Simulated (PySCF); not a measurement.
## The second ionisation energy along the 6p block

All values are computed (PySCF 2.14, energy differences of UHF-based or UKS calculations, no spin-orbit coupling). Values in eV. The last column holds reference values (NIST; (s) semi-empirical, (t) theoretical, else measured). Unmarked ones compare directly (S terms, centres of terms, or small fine structure); those marked * lie between the lowest fine-structure levels and include a spin-orbit shift.

```json
{"element": "Tl (def2-QZVPPD with the def2 core potential (60 electrons), ECP)", "configurations": "[Xe] 4f14 5d10 6s2 → [Xe] 4f14 5d10 6s1", "SCS-MP2 (valence)": "19.054", "CCSD(T) (valence)": "19.124", "LDA": "20.974", "PBE0": "20.189", "MP2 (valence and next inner shell)": "20.563", "SCS-MP2 (valence and next inner shell)": "20.444", "reference": "20.428"}
{"element": "Pb (def2-QZVPPD with the def2 core potential (60 electrons), ECP)", "configurations": "[Xe] 4f14 5d10 6s2 6p1 → [Xe] 4f14 5d10 6s2", "SCS-MP2 (valence)": "13.411", "CCSD(T) (valence)": "13.479", "LDA": "13.918", "PBE0": "13.738", "MP2 (valence and next inner shell)": "13.626", "SCS-MP2 (valence and next inner shell)": "13.539", "reference": "13.869"}
{"element": "Bi (def2-QZVPPD with the def2 core potential (60 electrons), ECP)", "configurations": "[Xe] 4f14 5d10 6s2 6p2 → [Xe] 4f14 5d10 6s2 6p1", "SCS-MP2 (valence)": "15.551", "CCSD(T) (valence)": "15.659", "LDA": "15.978", "PBE0": "15.821", "MP2 (valence and next inner shell)": "15.845", "SCS-MP2 (valence and next inner shell)": "15.708", "reference": "16.703 *"}
{"element": "Po (def2-QZVPPD with the def2 core potential (60 electrons), ECP)", "configurations": "[Xe] 4f14 5d10 6s2 6p3 → [Xe] 4f14 5d10 6s2 6p2", "SCS-MP2 (valence)": "17.742", "CCSD(T) (valence)": "17.884", "LDA": "18.034", "PBE0": "17.930", "MP2 (valence and next inner shell)": "18.097", "SCS-MP2 (valence and next inner shell)": "17.907", "reference": "19.3 ± 1.7 (s) *"}
{"element": "At (def2-QZVPPD with the def2 core potential (60 electrons), ECP)", "configurations": "[Xe] 4f14 5d10 6s2 6p4 → [Xe] 4f14 5d10 6s2 6p3", "SCS-MP2 (valence)": "17.451", "CCSD(T) (valence)": "17.532", "LDA": "18.065", "PBE0": "17.724", "MP2 (valence and next inner shell)": "17.559", "SCS-MP2 (valence and next inner shell)": "17.573", "reference": "17.88 ± 0.02 (s) *"}
{"element": "Rn (def2-QZVPPD with the def2 core potential (60 electrons), ECP)", "configurations": "[Xe] 4f14 5d10 6s2 6p5 → [Xe] 4f14 5d10 6s2 6p4", "SCS-MP2 (valence)": "19.656", "CCSD(T) (valence)": "19.724", "LDA": "20.160", "PBE0": "19.856", "MP2 (valence and next inner shell)": "19.858", "SCS-MP2 (valence and next inner shell)": "19.809", "reference": "18.99 ± 0.06 (t) *"}
```

For Bi, Po, At, Rn a determinant mixes LS terms or the coupling is close to jj, so these rows are model values.

"Valence" correlates the outer s and p shells and, in groups 3 to 12 and the f block, the outer d or f shell, open or full, or the next shell where the ion has no valence electron left; the wider scheme adds the next inner shell.
